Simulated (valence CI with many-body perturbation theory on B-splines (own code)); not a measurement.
## Level structure of Fr82+

Computed by relativistic CI+MBPT: three valence electrons over a frozen Dirac-Fock core [He], radial functions for each j: 11 s, 11 p, 10 d, 8 f, 5 g, 2 h, with the one-electron correlation potential Σ1 (screened to all orders), the two-electron term Σ2, the three-electron term Σ3, Breit, model QED; selected single and double excitations, second order for the rest, scaled by the run's own slope (own B-spline code, finite nucleus).

The last digits are not significant, and no measured levels were compared; by estimate large intervals hold to a few tenths of a per cent, small ones and those within an open d or f shell to about a per cent.

Levels 91 to 135 of 217, with energies above the lowest level, (2s^2 2p1/2) J=1/2. "Leading %" is the weight of the configuration and term that name the level; weights of strongly mixed levels are sums over their largest components and can fall short. In the jj column 3d3/2^4 stands for four electrons in 3d with j = 3/2. Lifetimes count E1, E2, E3, M1 and M2 decay at the calculated energies, and are blank where another channel may lead or the interval is too uncertain; long ones can be off by a factor of two.

| No. | Configuration | Term | J | E (× 10³ cm⁻¹) | Leading % | g | Second component | Lifetime | Leading jj |
| --- | --- | --- | --- | --- | --- | --- | --- | --- | --- |
| 91 | 2p2 3p | 2P° | 1/2 | 165600 | 86 | 0.594 | 8 % 2p2 3p 4D° | 1.18 fs | 2p1/2 2p3/2 3p3/2 (98 %) |
| 92 | 2p2 3d | 2G | 7/2 | 165630 | 57 | 0.977 | 25 % 2p2 3d 2F | 5.31 fs | 2p1/2 2p3/2 3d3/2 (100 %) |
| 93 | 2p2 3d | 2D | 5/2 | 165780 | 38 | 1.099 | 31 % 2p2 3d 2F | 238 as | 2p1/2 2p3/2 3d3/2 (100 %) |
| 94 | 2p2 3d | 2D | 3/2 | 165830 | 47 | 1.085 | 18 % 2p2 3d 2P | 234 as | 2p1/2 2p3/2 3d3/2 (100 %) |
| 95 | 2p2 3d | 2P | 1/2 | 165940 | 40 | 1.531 | 31 % 2p2 3d 4P | 224 as | 2p1/2 2p3/2 3d3/2 (100 %) |
| 96 | 2p2 3d | 4D | 7/2 | 167310 | 47 | 1.285 | 39 % 2p2 3d 4F | 7.13 fs | 2p1/2 2p3/2 3d5/2 (100 %) |
| 97 | 2p2 3d | 2G | 9/2 | 167450 | 66 | 1.150 | 34 % 2p2 3d 4F | 13.5 fs | 2p1/2 2p3/2 3d5/2 (100 %) |
| 98 | 2p2 3d | 2P | 3/2 | 167490 | 43 | 1.300 | 23 % 2p2 3d 4P | 421 as | 2p1/2 2p3/2 3d5/2 (100 %) |
| 99 | 2p2 3d | 2F | 5/2 | 167500 | 44 | 1.107 | 18 % 2p2 3d 4D | 353 as | 2p1/2 2p3/2 3d5/2 (100 %) |
| 100 | 2p2 3d | 2D | 5/2 | 167650 | 53 | 1.256 | 32 % 2p2 3d 4P | 216 as | 2p1/2 2p3/2 3d5/2 (100 %) |
| 101 | 2p2 3d | 2F | 7/2 | 167710 | 72 | 1.116 | 13 % 2p2 3d 4F | 201 as | 2p1/2 2p3/2 3d5/2 (100 %) |
| 102 | 2p2 3d | 2D | 3/2 | 167810 | 58 | 0.948 | 29 % 2p2 3d 2P | 294 as | 2p1/2 2p3/2 3d5/2 (100 %) |
| 103 | 2p2 3d | 2P | 1/2 | 167860 | 55 | 1.248 | 38 % 2p2 3d 2S | 285 as | 2p1/2 2p3/2 3d5/2 (100 %) |
| 104 | 2s2 4s | 2S | 1/2 | 169970 | 98 | 1.986 |  | 2.29 fs | 2s^2 4s (98 %) |
| 105 | 2s2 4p | 2P° | 1/2 | 170340 | 98 | 0.649 |  | 4.10 fs | 2s^2 4p1/2 (98 %) |
| 106 | 2s 2p 4s | 4P° | 1/2 | 171880 | 78 | 2.203 | 22 % 2s 2p 4s 2P° | 2.48 fs | 2s 2p1/2 4s (100 %) |
| 107 | 2s 2p 4s | 4P° | 3/2 | 172170 | 57 | 1.508 | 42 % 2s 2p 4s 2P° | 2.39 fs | 2s 2p1/2 4s (100 %) |
| 108 | 2s 2p 4p | 4D | 1/2 | 172210 | 66 | 0.392 | 21 % 2s 2p 4p 2P | 2.12 fs | 2s 2p1/2 4p1/2 (100 %) |
| 109 | 2s 2p 4s | 2P° | 1/2 | 172260 | 88 | 0.814 | 12 % 2s 2p 4s 4P° | 2.50 fs | 2s 2p1/2 4s (100 %) |
| 110 | 2s 2p 4p | 4D | 3/2 | 172500 | 38 | 1.064 | 35 % 2s 2p 4p 2D | 1.45 fs | 2s 2p1/2 4p1/2 (100 %) |
| 111 | 2s 2p 4p | 4P | 1/2 | 172630 | 41 | 1.738 | 30 % 2s 2p 4p 2S | 2.43 fs | 2s 2p1/2 4p1/2 (100 %) |
| 112 | 2s2 4p | 2P° | 3/2 | 173430 | 98 | 1.322 |  | 7.61 fs | 2s^2 4p3/2 (98 %) |
| 113 | 2s2 4d | 2D | 3/2 | 173640 | 98 | 0.787 |  | 648 as | 2s^2 4d3/2 (98 %) |
| 114 | 2s2 4d | 2D | 5/2 | 174440 | 98 | 1.189 |  | 732 as | 2s^2 4d5/2 (98 %) |
| 115 | 2s2 4f | 2F° | 5/2 | 174560 | 98 | 0.845 |  | 1.39 fs | 2s^2 4f5/2 (98 %) |
| 116 | 2s2 4f | 2F° | 7/2 | 174930 | 98 | 1.132 |  | 1.46 fs | 2s^2 4f7/2 (98 %) |
| 117 | 2p2 4s | 4P | 1/2 | 175200 | 41 | 1.936 | 29 % 2p2 4s 2S | 2.43 fs | 2p1/2^2 4s (91 %) |
| 118 | 2s 2p 4p | 4P | 3/2 | 175330 | 30 | 1.360 | 27 % 2s 2p 4p 4D | 3.32 fs | 2s 2p1/2 4p3/2 (100 %) |
| 119 | 2p2 4p | 2P° | 1/2 | 175520 | 45 | 0.639 | 35 % 2p2 4p 4D° | 765 as | 2p1/2^2 4p1/2 (94 %) |
| 120 | 2s 2p 4d | 4F° | 3/2 | 175520 | 58 | 0.686 | 15 % 2s 2p 4d 2D° | 1.21 fs | 2s 2p1/2 4d3/2 (100 %) |
| 121 | 2s 2p 4p | 2D | 5/2 | 175640 | 43 | 1.301 | 40 % 2s 2p 4p 4D | 7.93 fs | 2s 2p1/2 4p3/2 (100 %) |
| 122 | 2s 2p 4p | 2D | 3/2 | 175650 | 39 | 1.268 | 26 % 2s 2p 4p 2P | 2.07 fs | 2s 2p1/2 4p3/2 (100 %) |
| 123 | 2s 2p 4p | 2P | 1/2 | 175690 | 42 | 1.402 | 19 % 2s 2p 4p 2S | 1.57 fs | 2s 2p1/2 4p3/2 (92 %) |
| 124 | 2s 2p 4d | 4F° | 5/2 | 175820 | 38 | 0.985 | 37 % 2s 2p 4d 2F° | 2.06 fs | 2s 2p1/2 4d3/2 (100 %) |
| 125 | 2s 2p 4d | 2D° | 3/2 | 175870 | 27 | 1.025 | 22 % 2s 2p 4d 2P° | 625 as | 2s 2p1/2 4d3/2 (100 %) |
| 126 | 2s 2p 4d | 4D° | 1/2 | 175910 | 49 | 0.473 | 40 % 2s 2p 4d 2P° | 666 as | 2s 2p1/2 4d3/2 (95 %) |
| 127 | 2s 2p 4d | 4D° | 5/2 | 176350 | 28 | 1.234 | 25 % 2s 2p 4d 4P° | 728 as | 2s 2p1/2 4d5/2 (100 %) |
| 128 | 2s 2p 4f | 4G | 5/2 | 176440 | 44 | 0.839 | 19 % 2s 2p 4f 4F | 1.41 fs | 2s 2p1/2 4f5/2 (100 %) |
| 129 | 2s 2p 4d | 2F° | 7/2 | 176640 | 42 | 1.212 | 35 % 2s 2p 4d 4F° | 723 as | 2s 2p1/2 4d5/2 (100 %) |
| 130 | 2s 2p 4d | 2F° | 5/2 | 176680 | 36 | 1.147 | 28 % 2s 2p 4d 2D° | 728 as | 2s 2p1/2 4d5/2 (100 %) |
| 131 | 2s 2p 4d | 2P° | 3/2 | 176690 | 39 | 1.146 | 30 % 2s 2p 4d 2D° | 736 as | 2s 2p1/2 4d5/2 (100 %) |
| 132 | 2s 2p 4f | 2G | 7/2 | 176750 | 38 | 0.968 | 35 % 2s 2p 4f 4G | 1.42 fs | 2s 2p1/2 4f5/2 (100 %) |
| 133 | 2s 2p 4f | 4G | 5/2 | 176760 | 30 | 0.900 | 30 % 2s 2p 4f 2F | 1.41 fs | 2s 2p1/2 4f5/2 (100 %) |
| 134 | 2s 2p 4f | 4F | 3/2 | 176760 | 46 | 0.674 | 43 % 2s 2p 4f 2D | 1.40 fs | 2s 2p1/2 4f5/2 (100 %) |
| 135 | 2s 2p 4f | 2G | 7/2 | 176810 | 26 | 1.138 | 26 % 2s 2p 4f 4D | 1.47 fs | 2s 2p1/2 4f7/2 (100 %) |

Timing: the calculation behind this took 94 s of wall time on one thread of Arm Neoverse V1. The host was shared, so the time is rough.
